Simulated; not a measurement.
**Reading a saddle point**

A first-order saddle point of CH₆FNOSi, closed shell, PBE0-D4/def2-TZVP, with one imaginary mode of 734i cm⁻¹:

```tsv
atom	x (Å)	y (Å)	z (Å)
H1	-1.3923	-1.4564	-0.6775
Si2	0.3280	-1.0057	-0.9714
C3	0.0687	0.4438	0.3367
N4	0.9589	1.3670	0.6255
O5	-1.0439	0.5323	0.9698
H6	-1.6947	-0.2120	0.6293
F7	-2.3306	-1.2607	-0.0403
H8	0.9929	-0.1981	-2.0516
H9	1.5015	-1.6552	-0.2925
H10	1.8546	1.3531	0.1713
H11	0.7572	2.0920	1.3008
```

Computed with an electronic-structure code (basis: def2-TZVPP and def2-QZVPP); correlated methods freeze the cores. Extrapolation: Hartree–Fock as exp(−7.88 √X), correlation as X^−2.97.

(1) Which contacts change along the imaginary mode, and what lies on either side? (Judge from chemistry; the calculation decides.)

(2) Which side is lower, and how far does the saddle lie above each? (Judge from chemistry; the value comes from the calculation.)

The T1 diagnostic stays at or below 0.017.

Results:

(1) By the calculation: The step is CH₅NOSi ([NH2][C]([O])[SiH3]) + HF → CH₅NOSi ([NH2][C]([OH])[SiH2]) + HF, with the molecules in contact on both sides. Shortening one way: H1–F7, O5–H6; lengthening the same way: H1–Si2, H6–F7.
```json
{"pair": "H1–F7", "one side (Å)": "2.80", "saddle (Å)": "1.15", "other side (Å)": "0.98"}
{"pair": "O5–H6", "one side (Å)": "1.52", "saddle (Å)": "1.05", "other side (Å)": "0.99"}
{"pair": "H1–Si2", "one side (Å)": "1.48", "saddle (Å)": "1.80", "other side (Å)": "2.12"}
{"pair": "H6–F7", "one side (Å)": "0.97", "saddle (Å)": "1.40", "other side (Å)": "1.70"}
```

(2) By the calculation: The side with H1–Si2, H6–F7 short is lower by 146.3 kJ/mol; the saddle lies 159.1 kJ/mol above it and 12.9 kJ/mol above the other (CCSD(T) at an estimated basis limit (MP2 extrapolated from triple and quadruple zeta, plus CCSD(T) − MP2 in triple zeta); electronic energies).

Labels in which every atom is bracketed show which atoms are joined, not bond orders.

For scale, one of the runs: CCSD(T)/def2-TZVPP, 250 basis functions, launched by `dft run in.yaml --threads 8 --pin off --events-out ev --progress --plain --max-ram 19148MiB`. The run took 25 s on 8 CPU threads of an AMD EPYC 9R45 (shared host), with 5.6 GiB of host memory at its peak.
